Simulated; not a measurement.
Isoelectronic series with 83 electrons, all held in the configuration [Hg] 6p3, which need not be the ground one along the series. Method: Dirac Kohn-Sham, BLYP, spin-unpolarised, spherical densities, point nucleus; open shells fill j = l - 1/2 first; computed with a radial shooting solver on a logarithmic mesh with Libxc functionals. Total energies (hartree) and orbital eigenvalues (hartree):

ion    E (hartree)      6p3/2      6p1/2      6s1/2
Bi     -21582.6388   -0.13282   -0.20046   -0.50517
Rn3+   -23620.4009   -1.20319   -1.37800   -1.84104
Ac6+   -25779.8947   -2.69672   -3.00933   -3.62553
U9+    -28066.2836   -4.53440   -5.02189   -5.79036
Am12+  -30485.8112   -6.68764   -7.39388   -8.31615
Cf15+  -33045.9288   -9.14168  -10.11843  -11.19767
Md18+  -35755.5598  -11.88782  -13.19623  -14.43690
Rf21+  -38625.4942  -14.92062  -16.63304  -18.04082
Bh24+  -41668.9617  -18.23653  -20.43893  -22.02077
Ds27+  -44902.4747  -21.83321  -24.62826  -26.39257
Lv33+  -52030.5238  -29.86280  -34.24090  -36.40294

Cost: 11 timed runs behind this took 0.2 to 0.21 s of wall time each (median 0.21 s), on one thread (processor not recorded).
